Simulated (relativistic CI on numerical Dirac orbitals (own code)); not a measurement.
## Sensitivity of the levels of No⁸¹⁺ to α and to the nuclear radius

Calculated at this level of theory: Dirac-Coulomb-Breit CI, separate exchange-only KLI orbitals for each configuration, derivatives by finite differences, unscaled Slater integrals, QED left out (own radial code, finite nucleus).

Configuration list (outside the closed core [Ne]): 3s²3p⁶3d³, 3s²3p⁵3d⁴, 3s3p⁶3d⁴, 3p⁶3d⁵, 3s²3p⁶3d²4s, 3s²3p⁶3d²4p, 3s²3p⁶3d²4d, 3s²3p⁵3d³4s. Levels of other configurations are missing.

With x = (α/α₀)² − 1 an excitation energy changes as ω = ω₀ + qx; K = 2q/ω₀ is the relative enhancement. Terms are leading LS components, so labels can repeat. The field-shift factor is F = δν/δ⟨r²⟩ for the transition from the lowest level.

Lowest level 3s²3p⁶3d³ ²D3/2.

```tsv
Level	ω₀ (cm⁻¹)	q (cm⁻¹)	K	F (GHz/fm²)
3s²3p⁶3d³ ⁴F5/2	2557886	2.78e+06	2.17	368
3s²3p⁶3d³ ⁴P3/2	2631630	2.783e+06	2.11	369
3s²3p⁶3d³ ²H9/2	2653621	2.738e+06	2.06	370
3s²3p⁶3d³ ²G7/2	2675132	2.757e+06	2.06	369
3s²3p⁶3d³ ⁴P1/2	2697920	2.777e+06	2.06	367
3s²3p⁶3d³ ²D5/2	3015069	2.806e+06	1.86	379
3s²3p⁵3d⁴ ²P°3/2	3615715	428400	0.237	309
3s²3p⁶3d³ ⁴F7/2	5214521	5.556e+06	2.13	739
3s²3p⁶3d³ ⁴F9/2	5267677	5.539e+06	2.1	740
3s²3p⁶3d³ ⁴P3/2	5352204	5.578e+06	2.08	739
3s²3p⁶3d³ ²H11/2	5368157	5.517e+06	2.06	743
3s²3p⁶3d³ ²P1/2	5387158	5.572e+06	2.07	738
3s²3p⁶3d³ ⁴P5/2	5388906	5.565e+06	2.07	735
3s²3p⁶3d³ ²F7/2	5498063	5.546e+06	2.02	740
3s²3p⁶3d³ ²F5/2	5522120	5.575e+06	2.02	740
3s²3p⁶3d³ ²D3/2	5791018	5.594e+06	1.93	751
3s²3p⁵3d⁴ ⁴D°5/2	6093162	3.195e+06	1.05	675
3s²3p⁵3d⁴ ⁴P°1/2	6187039	3.194e+06	1.03	669
3s²3p⁵3d⁴ ²D°3/2	6194818	3.191e+06	1.03	676
3s²3p⁵3d⁴ ⁴F°9/2	6204582	3.157e+06	1.02	676
3s²3p⁵3d⁴ ²F°7/2	6215968	3.168e+06	1.02	676
3s²3p⁵3d⁴ ²H°11/2	6231706	3.124e+06	1	675
3s²3p⁵3d⁴ ²F°7/2	6293621	3.173e+06	1.01	679
```

At this charge energies of transitions that change n are usually good to better than 1 %, and those within a shell (Δn = 0) to a few per cent.
